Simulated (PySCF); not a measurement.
Does the answer move with the share of exact exchange?

Compound: C₂H₉AsSi.
InChI=1S/C2H9AsSi/c1-3-4-2/h3H,4H2,1-2H3

Torsions of this conformer, `[CH3:1][SiH2:2][AsH:3][CH3:4]`: C1–Si2–As3–C4 75°.

PySCF, pcSseg-1 basis, density fitting, gas phase, PBE0-D3(BJ)/def2-SVP geometry. One functional is left out:

```tsv
functional	exact exchange (%)	HOMO energy (eV)	LUMO energy (eV)	dipole moment (D)
B97-D	0	-5.82	-0.38	1.124
BLYP	0	-5.68	-0.36	1.056
BP86	0	-5.96	-0.52	1.149
LDA	0	-5.95	-0.62	1.158
OPBE	0	-5.85	-0.30	1.186
PBE	0	-5.85	-0.47	1.128
B3LYP	20	-6.69	0.13	1.074
B97-2	21	-6.68	0.34	1.146
mPW1PW91	25	-6.94	0.36	1.157
BHandHLYP	50	-7.82	1.18	1.094
```

Problem. Predict the row of PBE0 (25 % exact exchange) by straight lines through the other rows, and check it.

Solution. 
```tsv
property	line	computed	computed − line	mPW1PW91 (25 %), for comparison
HOMO energy (eV)	-6.86	-6.91	-0.05	-6.94
LUMO energy (eV)	0.37	0.35	-0.02	0.36
dipole moment (D)	1.119	1.157	+0.038	1.157
```

Problem. Which of these properties follows the share of exact exchange most closely, and which least?

Solution. Most closely the HOMO energy, least the dipole moment; the correlations over the tabulated rows are HOMO energy -0.993, LUMO energy 0.985, dipole moment -0.252. The HOMO energy moves by -0.401 eV for every 10 %. Functionals with the same share still differ in their other parts: at 0 % BLYP and BP86 differ by 0.28 eV in it.

Run times: 11 timed runs behind this (inputs of 13 atoms) took 5.8 to 18 s of wall time each (median 15 s), on one thread of AMD EPYC 9R45 or Arm Neoverse V1. Among them: BHandHLYP/pcSseg-1 NMR shielding, 5.8 s; PBE0/pcSseg-1 NMR shielding, 6 s; B3LYP/pcSseg-1 NMR shielding, 11 s; B97-D/pcSseg-1 NMR shielding, 17 s; BP86/pcSseg-1 NMR shielding, 17 s; BLYP/pcSseg-1 NMR shielding, 18 s. Each time covers all that its run computed. The hosts were shared with other jobs.
